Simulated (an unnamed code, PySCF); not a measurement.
C3H9F2GeN (SMILES C[N](C)[Ge]([CH3])([F])[F]), singlet, at a GFN2-xTB geometry, with bond 14-5 at 1.8 times its length. Base run: PySCF with CASSCF(2,3)/STO-3G.

PySCF was given this input:
```python
from pyscf import gto, scf, mcscf
import numpy

mol = gto.Mole()
mol.atom = '''
    C    -1.50757738   -0.75660363    1.73100279
    N    -1.21103404   -0.52273506    0.33021575
    C    -1.79049744   -1.53273692   -0.53520621
    Ge    0.39829600    0.22556576   -0.12697638
    C     2.27232157   -0.45920076   -0.12641569
    F     0.09930531    0.80230157   -1.75415329
    F     0.42262735    1.68926940    0.83567825
    H    -2.58990585   -0.72112290    1.87167683
    H    -1.14532795   -1.73082960    2.08204875
    H    -1.05431203    0.03130583    2.32975877
    H    -1.44204864   -2.54482208   -0.29470417
    H    -1.54114267   -1.30421440   -1.56978785
    H    -2.87672798   -1.50796070   -0.42578795
    H     2.80188746   -0.96873954    1.68228430
    H     2.91349962    0.34148289   -0.48068106
    H     2.35833253   -1.31341084   -0.78921692
'''
mol.basis = 'sto-3g'
mol.verbose = 4
mol.build()

mf = scf.RHF(mol)
mf.kernel()
mc = mcscf.CASSCF(mf, 3, 2)
mc.fix_spin_(ss=0.0)
mc.kernel()
occ = numpy.linalg.eigvalsh(mc.fcisolver.make_rdm1(mc.ci, mc.ncas, mc.nelecas))[::-1]
ss = mc.fcisolver.spin_square(mc.ci, mc.ncas, mc.nelecas)[0]
print('natural occupations', occ.round(4), ' <S^2>', round(ss, 4))
```

Programs used: unnamed code, PySCF; a row that names a program was run with it.

The base run was repeated with changes; each row names its change, and settings that it needs were set with it.

| change | ΔE vs base (mEh) | natural occupations | <S^2> of the state |
|---|---|---|---|
| base | 0.000 | 1.73 0.27 0.00 | 0.00 |
| code = unnamed; correction = SC-NEVPT2, all electrons | [?] | - | - |
| fix_spin_ = off | 0.000 | 1.73 0.27 0.00 | 0.00 |
| active space = 8 electrons, 6 orbitals | -18.745 | 2.00 2.00 1.97 1.74 0.27 0.03 | 0.00 |
| active space = 4 electrons, 6 orbitals | -19.321 | 1.97 1.73 0.27 0.03 0.00 0.00 | 0.00 |
| orbitals = fixed (CASCI) | [?] | [?] | 0.00 |
| conv_tol = 1e-5 | 0.002 | 1.73 0.27 0.00 | 0.00 |
| code = unnamed | 0.032 | - | - |
| solver = newton | 0.000 | 1.73 0.27 0.00 | 0.00 |
| start = MP2 natural orbitals | 0.000 | 1.73 0.27 0.00 | 0.00 |
| active space = 6 electrons, 8 orbitals | [?] | [?] | 0.00 |

**Question.** Complete the blanks.

**Answer.** 
- code = unnamed; correction = SC-NEVPT2, all electrons, ΔE vs base (mEh): -257.0
- orbitals = fixed (CASCI), ΔE vs base (mEh): 84.471
- orbitals = fixed (CASCI), natural occupations: 2.00 0.00 0.00
- active space = 6 electrons, 8 orbitals, ΔE vs base (mEh): -38.769
- active space = 6 electrons, 8 orbitals, natural occupations: 1.98 1.96 1.73 0.27 0.04 0.02 0.00 0.00

Active orbitals are taken around the Fermi level unless the row says otherwise; CASSCF can end in different local minima, and two programs can end on different orbitals. State-averaged rows give the lowest state.

The unnamed code warned in this series: the state or the total is in doubt.
